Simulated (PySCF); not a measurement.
A survey of $^{19}$F NMR shifts

- shielding tensors at PBE0/pcSseg-1 (GIAO)
- geometry: GFN2-xTB
- program: PySCF 2.14.0 with density-fitted response routines
- one averaged value for each set of equivalent atoms, one conformer, relativity neglected, in vacuum

Shieldings were converted by a linear fit to measured shifts: $^{19}$F (scatter 6.0 ppm rms, 7.0 ppm with the 5 outliers that the fit left out vs CFCl3, solution or neat liquid, with a term for F on sp3 carbon). Occasional misses reach two or three times the rms, and more in compound classes unlike the fitted ones.

(1) Give the $^{19}$F shifts of `CN(C)[SiH2]N(C)CC(F)F`.

(2) Match the shifts -82.4, -102.8, -123.2, -179.6, -212.7 ppm to `C#Cc1c(CC)cnnc1F`, `F/C=C1\CCC(=S)C1`, `FCCc1cccs1`, `CCCC(F)(F)S(=O)(=O)Cl`, `F[C@@H]1CC=CC(=S)C1`.

## Answers

(1) 
| compound | environment | δ (ppm) |
| --- | --- | --- |
| CN(C)[SiH2]N(C)CC(F)F | fluorine of a CF2 group (×2) | -125.4 |

(2) -82.4: C#Cc1c(CC)cnnc1F (aryl fluorine); -102.8: CCCC(F)(F)S(=O)(=O)Cl (fluorine of a CF2 group); -123.2: F/C=C1\CCC(=S)C1 (vinylic fluorine); -179.6: F[C@@H]1CC=CC(=S)C1 (fluorine on an sp3 carbon); -212.7: FCCc1cccs1 (fluorine on an sp3 carbon).

Run times: 6 timed runs behind this (PBE0/pcSseg-1 NMR shielding; inputs of 15 to 24 atoms) took 37 to 80 s of wall time each (median 46 s), on one thread of various Arm Neoverse and Intel Xeon processors (where recorded). Some hosts were shared, so the times are rough.
